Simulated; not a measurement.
Reaction (formal exchange of groups at a C–N bond): `CNC(C)C` + `[AlH2][B]([SiH3])[SiH3]` → `C[SiH2][B]([AlH2])[SiH3]` + `CC(C)N`

Computed with an electronic-structure code on PBE0-D4/def2-TZVP structures; ΔE is electronic, products minus reactants. CCSD(T)/CBS is the MP2 limit (def2-TZVPP, def2-QZVPP) plus CCSD(T) − MP2 in def2-TZVPP, frozen cores. Functionals use def2-TZVPP. B3LYP here is the variant with VWN-RPA as its local correlation; programs differ in this. One conformer a species, not always the lowest.

```csv
level,ΔE (kJ/mol),difference from CCSD(T)/CBS
PBE-D4,-69.2,2.9
r2SCAN-D4,-72.3,-0.2
PBE0-D4,-70.3,1.8
B3LYP-D4,-68.3,3.8
ωB97X-V,-67.0,5.1
ωB97M-V,-71.2,0.9
B2PLYP,-69.9,2.2
PBE,-69.0,3.1
r2SCAN,-72.2,-0.1
PBE0,-69.9,2.2
B3LYP,-67.8,4.3
HF/def2-TZVPP,-65.1,7.0
MP2/def2-TZVPP,-73.8,-1.7
SCS-MP2/def2-TZVPP,-69.8,2.3
CCSD/def2-TZVPP,-69.1,3.0
CCSD(T)/def2-TZVPP,-69.4,2.7
HF/def2-QZVPP,-65.2,6.9
MP2/def2-QZVPP,-75.5,-3.4
SCS-MP2/def2-QZVPP,-71.6,0.5
HF/CBS(def2),-65.2,6.9
MP2/CBS(def2),-76.6,-4.5
CCSD/CBS(def2),-71.8,0.3
CCSD(T)/CBS,-72.1,0
```

Largest T1 diagnostic among the species: 0.015.

In def2-TZVPP, CCSD(T) changes the Hartree–Fock value by −4.3 kJ/mol (the triples alone add −0.3 kJ/mol) and MP2 changes it by −8.8 kJ/mol.

CCSD(T)/CBS has its own doubt, a few kJ/mol and more with outer-core shells, so smaller differences from it don't rank the levels.

Wall times of runs on species here (12 to 16 atoms): PBE-D4/def2-TZVPP single point (4 runs), 2.1 to 3.9 s each; B3LYP-D4/def2-TZVPP single point (4 runs), 3.4 to 8.5 s each; PBE0-D4/def2-TZVP relaxation (4 runs), 14 to 55 s each; CCSD(T)/def2-TZVPP single point (4 runs), 94 s to 19 min each. They ran on 4 threads of Arm Neoverse V1 or Arm Neoverse V2 (where recorded). Some hosts were shared with other jobs. The program was a development build.
